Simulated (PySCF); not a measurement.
# How the electrostatic solvation energy scales with the dielectric constant

System: C6H7, charge +1, singlet (the only spin state run here), at a GFN2-xTB geometry. The cation is made from the ring radical [C]1=CCCC=C1 (SMILES of the parent) by changing its charge; it isn't protonated benzene, the more familiar C6H7 cation. Level: HF/6-31G run with PySCF. Sums are taken with unrounded values, so a last digit can differ.

IEF-PCM at a fixed geometry gives E(solvent) - E(gas) = -53.35 kcal/mol in 2-propanol (ε = 19.264). Other solvents: dichloromethane (ε = 8.93), chloroform (ε = 4.7113), toluene (ε = 2.3741).

Q: Estimate the other solvents by scaling with f(ε) = 1 - 1/ε (Born, for a charge).

A: f = 0.9481 for 2-propanol; each estimate is -53.35 × f(ε)/0.9481.
| solvent | f(ε) | estimate (kcal/mol) | IEF-PCM run (kcal/mol) |
|---|---|---|---|
| dichloromethane | 0.8880 | -49.97 | -49.97 |
| chloroform | 0.7877 | -44.33 | -44.31 |
| toluene | 0.5788 | -32.57 | -32.53 |
A sphere with this energy has the Born radius q²f/(2|ΔE|) = 2.95 Å. Cavity and dispersion terms are in neither column.
